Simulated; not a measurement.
All-electron atom: Rf II in [Rn] 5f14 6d1 7s2.

All-electron calculation, scalar-relativistic Kohn-Sham, r2SCAN, spin-polarised, spherical densities, finite nucleus; open shells are filled with parallel spins first (spin-orbit coupling, left out, can overturn this in heavy ions); meta-GGA in the generalised Kohn-Sham scheme; Fermi nuclear charge, rms radius 5.95 fm (estimated from 0.836 A^(1/3) + 0.57 fm). Program: a radial shooting solver on a logarithmic mesh with Libxc functionals.

Energy parts (eV):
total: -1046697.51
kinetic: 1309241.02
electron-nucleus: -2720832.88
Hartree: 381012.14
exchange-correlation: -16117.78

Orbitals (lengths in bohr, moments of r in powers of bohr):
orbital  occ.  eigenvalue (eV)       <r^4>
1s down     1        -157817.2   9.869e-08
1s up       1        -157817.2   9.869e-08
2s up       1        -31060.72  0.00001262
2s down     1        -31060.69  0.00001262
2p up       3        -24472.73  0.00001339
2p down     3        -24472.71  0.00001339
3s down     1        -8163.571   0.0004442
3s up       1        -8163.567   0.0004442
3p down     3        -6378.792   0.0005949
3p up       3        -6378.789   0.0005949
3d up       5        -5115.388   0.0004709
3d down     5        -5115.380   0.0004709
4s up       1        -2240.223    0.008461
4s down     1        -2240.212    0.008461
4p up       3        -1659.200     0.01269
4p down     3        -1659.192     0.01269
4d up       5        -1175.284     0.01554
4d down     5        -1175.272     0.01554
4f up       7        -699.5130     0.01516
4f down     7        -699.5024     0.01516
5s up       1        -537.9914      0.1342
5s down     1        -537.9544      0.1342
5p up       3        -350.7243      0.2324
5p down     3        -350.7010      0.2324
5d up       5        -181.3596      0.4333
5d down     5        -181.3473      0.4330
6s up       1         -87.3368       3.096
6s down     1         -87.1481       3.056
6p up       3         -43.0232       8.638
6p down     3         -42.5026       8.468
5f up       7         -26.4619       2.280
5f down     7         -26.3486       2.212
7s up       1         -12.8649       154.0
7s down     1         -12.2590       168.6
6d up       1          -9.6704       85.52
6d down     0          -8.8333       89.04

The highest occupied level is 6d up at -9.670 eV. The electron density at the nucleus is 1.95e+07 e/bohr^3 (large components only). The density falls to 0.001 e/bohr^3 at r = 4.57 bohr.

Cost: the calculation behind this took 0.44 s (wall time) on one thread (processor not recorded).
